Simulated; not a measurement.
Task: These are the eigenvalues of the occupied orbitals of an atom or ion with whole-number occupations (eV). All-electron calculation, scalar-relativistic Kohn-Sham, BLYP, spin-polarised, spherical densities, finite nucleus; Fermi nuclear charge, rms radius of each element as measured or else 0.836 A^(1/3) + 0.57 fm. Program: a radial shooting solver on a logarithmic mesh with Libxc functionals.

| orbital | eigenvalue |
|---|---|
| 1s down | -174158.5 |
| 1s up | -174158.5 |
| 2s up | -34841.20 |
| 2s down | -34841.08 |
| 2p up | -26852.26 |
| 2p down | -26852.15 |
| 3s up | -9251.547 |
| 3s down | -9251.504 |
| 3p up | -7107.520 |
| 3p down | -7107.476 |
| 3d up | -5700.949 |
| 3d down | -5700.866 |
| 4s up | -2596.497 |
| 4s down | -2596.397 |
| 4p up | -1901.536 |
| 4p down | -1901.447 |
| 4d up | -1365.792 |
| 4d down | -1365.686 |
| 4f up | -853.0563 |
| 4f down | -852.9546 |
| 5s up | -659.2835 |
| 5s down | -659.0389 |
| 5p up | -430.6594 |
| 5p down | -430.4446 |
| 5d up | -239.4340 |
| 5d down | -239.2212 |
| 6s up | -126.2305 |
| 6s down | -125.2223 |
| 6p up | -68.7512 |
| 6p down | -66.9180 |
| 5f up | -64.2593 |
| 5f down | -63.7733 |
| 7s up | -25.2440 |
| 6d up | -25.1015 |
| 7s down | -23.5848 |

Which element is it, and in what charge state? The configuration may be excited. Open shells, if any, are filled with parallel spins first.

Result: Z = 108, hassium, charge +2: Hs2+ in [Rn] 5f14 6d4 7s2. The list shows which subshells hold electrons but not how many an open one holds; the 1s level, -6400.2 hartree, gives Z - s = 113.1 by -(Z - s)^2/2, which with screening and relativity narrows Z to a few neighbours, and the depths of the outer levels then fix element, charge and occupations together.

The run behind this needed 1.1 s on one thread (processor not recorded).
